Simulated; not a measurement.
Relaxation of C4H7Cl (intended: SMILES CC/C=C\Cl; torsions set: C1-C2-C3-C4 = 60 deg, H6-C1-C2-C3 = -120 deg). Method: PBE0-D3(BJ)/def2-TZVP, restricted.

Input:
```yaml
crystal:
  periodic: [false, false, false]
  atoms:
    - { symbol: C, position_ang: [-0.3026, -1.1395, 0.8066] }
    - { symbol: C, position_ang: [0.6097, -0.6295, -0.3054] }
    - { symbol: C, position_ang: [0.0262, 0.5854, -0.9776] }
    - { symbol: C, position_ang: [-0.2486, 1.7296, -0.3337] }
    - { symbol: Cl, position_ang: [0.0235, 1.9516, 1.3927] }
    - { symbol: H, position_ang: [0.221, -1.1234, 1.7851] }
    - { symbol: H, position_ang: [-0.6325, -2.1774, 0.5868] }
    - { symbol: H, position_ang: [-1.2001, -0.4895, 0.8768] }
    - { symbol: H, position_ang: [1.5876, -0.3516, 0.1433] }
    - { symbol: H, position_ang: [0.7985, -1.434, -1.0484] }
    - { symbol: H, position_ang: [-0.206, 0.5204, -2.0368] }
    - { symbol: H, position_ang: [-0.6766, 2.5579, -0.8893] }
basis:
  gaussian: { orbitals: def2-TZVP }
hamiltonian:
  xc: pbe0
  dispersion: d3bj
magnetization:
  spin_polarized: false
relax:
  f_tol: 0.004
  max_steps: 150
  escape_saddle: false
```

Output:

```
[...]
the calculation of the forces begins
reference -16777.00771706 eV, -616.5436617377 hartree; 24, 24 occupied and 179, 179 virtual orbitals, 1296 factors
relax step  17: F+E_penalty+E_count = -16777.23052429 eV  Δ(F+E_penalty+E_count) = -6.804e-4 eV  max|allowed force component| = 4.404e-2 eV/Å  Δτ_max = 0.0213 Å  (31 SCF iters, accepted)
these checks for a lower state are left out or cut short: starts, cluster_reference, orbital_swaps, neighbouring_geometries, increment
integrals: 0.12 GiB planned
1296 factors; their error is unknown
mean field: 1.08 GiB planned
mean field -16777.00798718 eV, -616.5436716645 hartree, gradient 1.6e-5 eV, S^2 0.000000; 0 other end points of the search recorded, 0 dependent functions left out
the calculation of the forces begins
reference -16777.00801857 eV, -616.5436728180 hartree; 24, 24 occupied and 179, 179 virtual orbitals, 1296 factors
relax step  18: F+E_penalty+E_count = -16777.23068708 eV  Δ(F+E_penalty+E_count) = -1.628e-4 eV  max|allowed force component| = 3.958e-2 eV/Å  Δτ_max = 0.0165 Å  (31 SCF iters, accepted)
these checks for a lower state are left out or cut short: starts, cluster_reference, orbital_swaps, neighbouring_geometries, increment
integrals: 0.12 GiB planned
1296 factors; their error is unknown
mean field: 1.08 GiB planned
mean field -16777.00807148 eV, -616.5436747624 hartree, gradient 1.6e-5 eV, S^2 0.000000; 0 other end points of the search recorded, 0 dependent functions left out
the calculation of the forces begins
reference -16777.00810290 eV, -616.5436759172 hartree; 24, 24 occupied and 179, 179 virtual orbitals, 1296 factors
relax step  19: F+E_penalty+E_count = -16777.23063852 eV  Δ(F+E_penalty+E_count) = +4.855e-5 eV  max|allowed force component| = 6.181e-2 eV/Å  Δτ_max = 0.0242 Å  (31 SCF iters, rejected (line search))
these checks for a lower state are left out or cut short: starts, cluster_reference, orbital_swaps, neighbouring_geometries, increment
integrals: 0.12 GiB planned
1296 factors; their error is unknown
mean field: 1.08 GiB planned
mean field -16777.00820351 eV, -616.5436796143 hartree, gradient 1.6e-5 eV, S^2 0.000000; 0 other end points of the search recorded, 0 dependent functions left out
the calculation of the forces begins
reference -16777.00823492 eV, -616.5436807685 hartree; 24, 24 occupied and 179, 179 virtual orbitals, 1296 factors
relax step  20: F+E_penalty+E_count = -16777.23080733 eV  Δ(F+E_penalty+E_count) = -1.203e-4 eV  max|allowed force component| = 4.646e-3 eV/Å  Δτ_max = 0.0118 Å  (32 SCF iters, accepted)
these checks for a lower state are left out or cut short: starts, cluster_reference, orbital_swaps, neighbouring_geometries, increment
integrals: 0.12 GiB planned
1296 factors; their error is unknown
mean field: 1.08 GiB planned
mean field -16777.00870207 eV, -616.5436979361 hartree, gradient 1.5e-5 eV, S^2 0.000000; 0 other end points of the search recorded, 0 dependent functions left out
the calculation of the forces begins
reference -16777.00873352 eV, -616.5436990921 hartree; 24, 24 occupied and 179, 179 virtual orbitals, 1296 factors
relax step  21: F+E_penalty+E_count = -16777.23091799 eV  Δ(F+E_penalty+E_count) = -1.107e-4 eV  max|allowed force component| = 2.085e-2 eV/Å  Δτ_max = 0.0490 Å  (30 SCF iters, accepted)
these checks for a lower state are left out or cut short: starts, cluster_reference, orbital_swaps, neighbouring_geometries, increment
integrals: 0.12 GiB planned
1296 factors; their error is unknown
mean field: 1.08 GiB planned
mean field evaluation 160: about -16776.9834 eV, gradient 1.3e0 eV
mean field -16777.00875447 eV, -616.5436998618 hartree, gradient 1.6e-5 eV, S^2 0.000000; 0 other end points of the search recorded, 0 dependent functions left out
the calculation of the forces begins
reference -16777.00878594 eV, -616.5437010183 hartree; 24, 24 occupied and 179, 179 virtual orbitals, 1296 factors
relax step  22: F+E_penalty+E_count = -16777.23076761 eV  Δ(F+E_penalty+E_count) = +1.504e-4 eV  max|allowed force component| = 4.007e-2 eV/Å  Δτ_max = 0.0201 Å  (31 SCF iters, rejected (line search))
these checks for a lower state are left out or cut short: starts, cluster_reference, orbital_swaps, neighbouring_geometries, increment
integrals: 0.12 GiB planned
1296 factors; their error is unknown
mean field: 1.09 GiB planned
mean field -16777.00879215 eV, -616.5437012464 hartree, gradient 1.6e-5 eV, S^2 0.000000; 0 other end points of the search recorded, 0 dependent functions left out
the calculation of the forces begins
reference -16777.00882360 eV, -616.5437024024 hartree; 24, 24 occupied and 179, 179 virtual orbitals, 1296 factors
relax step  23: F+E_penalty+E_count = -16777.23096830 eV  Δ(F+E_penalty+E_count) = -5.032e-5 eV  max|allowed force component| = 1.009e-2 eV/Å  Δτ_max = 0.0065 Å  (32 SCF iters, accepted)
these checks for a lower state are left out or cut short: starts, cluster_reference, orbital_swaps, neighbouring_geometries, increment
integrals: 0.12 GiB planned
1296 factors; their error is unknown
mean field: 1.08 GiB planned
mean field -16777.00883837 eV, -616.5437029450 hartree, gradient 1.6e-5 eV, S^2 0.000000; 0 other end points of the search recorded, 0 dependent functions left out
the calculation of the forces begins
reference -16777.00886983 eV, -616.5437041012 hartree; 24, 24 occupied and 179, 179 virtual orbitals, 1296 factors
relax step  24: F+E_penalty+E_count = -16777.23097755 eV  Δ(F+E_penalty+E_count) = -9.247e-6 eV  max|allowed force component| = 1.003e-2 eV/Å  Δτ_max = 0.0059 Å  (32 SCF iters, accepted)
these checks for a lower state are left out or cut short: starts, cluster_reference, orbital_swaps, neighbouring_geometries, increment
integrals: 0.12 GiB planned
1296 factors; their error is unknown
mean field: 1.09 GiB planned
mean field -16777.00885958 eV, -616.5437037247 hartree, gradient 1.6e-5 eV, S^2 0.000000; 0 other end points of the search recorded, 0 dependent functions left out
the calculation of the forces begins
reference -16777.00889105 eV, -616.5437048809 hartree; 24, 24 occupied and 179, 179 virtual orbitals, 1296 factors
relax step  25: F+E_penalty+E_count = -16777.23098257 eV  Δ(F+E_penalty+E_count) = -5.024e-6 eV  max|allowed force component| = 6.589e-3 eV/Å  Δτ_max = 0.0022 Å  (32 SCF iters, accepted)
these checks for a lower state are left out or cut short: starts, cluster_reference, orbital_swaps, neighbouring_geometries, increment
integrals: 0.12 GiB planned
1296 factors; their error is unknown
mean field: 1.08 GiB planned
mean field evaluation 192: about -16777.0089 eV, gradient 6.4e-3 eV
mean field -16777.00887077 eV, -616.5437041356 hartree, gradient 1.6e-5 eV, S^2 0.000000; 0 other end points of the search recorded, 0 dependent functions left out
the calculation of the forces begins
reference -16777.00890223 eV, -616.5437052917 hartree; 24, 24 occupied and 179, 179 virtual orbitals, 1296 factors
relax step  26: F+E_penalty+E_count = -16777.23098435 eV  Δ(F+E_penalty+E_count) = -1.776e-6 eV  max|allowed force component| = 3.418e-3 eV/Å  Δτ_max = 0.0016 Å  (32 SCF iters, accepted)
integrals: 0.12 GiB planned
1296 factors; their error is unknown
mean field: 1.08 GiB planned
mean field -16777.00887077 eV, -616.5437041356 hartree, gradient 1.6e-5 eV, S^2 0.000000; 1 other end points of the search recorded, 0 dependent functions left out
the calculation of the forces begins
reference -16777.00890223 eV, -616.5437052917 hartree; 24, 24 occupied and 179, 179 virtual orbitals, 1296 factors
Total energy: -16777.23101581 eV, -616.5518678153 hartree
Atom 0 at    -0.366344    -1.438784     0.692644 Å, force     0.000832    -0.000225    -0.000163 eV/Å
Atom 1 at     0.599081    -0.451677     0.044765 Å, force    -0.001544    -0.000442     0.000059 eV/Å
Atom 2 at    -0.110880     0.571533    -0.770082 Å, force     0.000082    -0.001524    -0.000008 eV/Å
Atom 3 at    -0.123105     1.883103    -0.588676 Å, force     0.003073     0.002687     0.003418 eV/Å
Atom 4 at     0.733963     2.698757     0.668525 Å, force    -0.001934    -0.001373    -0.002625 eV/Å
Atom 5 at     0.176367    -2.200874     1.255759 Å, force    -0.000634     0.000903    -0.000454 eV/Å
Atom 6 at    -0.976026    -1.947717    -0.058408 Å, force     0.000282     0.000554     0.000635 eV/Å
Atom 7 at    -1.042957    -0.925675     1.379237 Å, force     0.000020    -0.000408    -0.000348 eV/Å
Atom 8 at     1.204904     0.039809     0.808305 Å, force     0.000334    -0.000100     0.000023 eV/Å
Atom 9 at     1.291172    -0.999522    -0.605397 Å, force     0.000180     0.000393    -0.000094 eV/Å
Atom 10 at    -0.708483     0.209238    -1.604266 Å, force    -0.000163     0.000256    -0.000251 eV/Å
Atom 11 at    -0.677593     2.561810    -1.222307 Å, force    -0.000529    -0.000721    -0.000192 eV/Å
Dipole moment:    -0.115925    -0.255084    -0.174530 e Å
```

Vibrations at the relaxed geometry, end of the output:

```
Atom 4 at     0.733963     2.698757     0.668525 Å, force    -0.001932    -0.001233    -0.002680 eV/Å
Atom 5 at     0.176368    -2.200874     1.255759 Å, force    -0.000662     0.000886    -0.000478 eV/Å
Atom 6 at    -0.976026    -1.947717    -0.058408 Å, force     0.000221     0.000496     0.000620 eV/Å
Atom 7 at    -1.042957    -0.925675     1.379237 Å, force     0.000070    -0.000506    -0.000309 eV/Å
Atom 8 at     1.204904     0.039809     0.808304 Å, force     0.000414    -0.000128     0.000150 eV/Å
Atom 9 at     1.291172    -0.999522    -0.605397 Å, force     0.000145     0.000348    -0.000107 eV/Å
Atom 10 at    -0.708483     0.209238    -1.604266 Å, force    -0.000137     0.000275    -0.000245 eV/Å
Atom 11 at    -0.677593     2.561810    -1.222307 Å, force    -0.000521    -0.000713    -0.000217 eV/Å
Dipole moment:    -0.115931    -0.255084    -0.174523 e Å
Vibrations: 41.75 190.93 244.43 271.11 494.79 580.06 733.96 762.79 800.47 910.44 965.54 1046.24 1093.54 1123.38 1246.78 1293.87 1323.34 1378.02 1402.47 1476.20 1489.65 1497.31 1714.56 3041.28 3050.02 3105.40 3127.88 3132.28 3156.03 3229.90 cm⁻¹, zero-point energy 2.722966 eV
```

Outcome: the intended bonds are there; minimum. Bonds are judged by distance (1.2 times the sum of covalent radii, 1.32 for bridging hydrogen, 1.5 where pieces are held stiffly; atoms across a flat four-ring of two O, N, S or halogen bridges, and doubly bridged s-block atoms, are not joined).
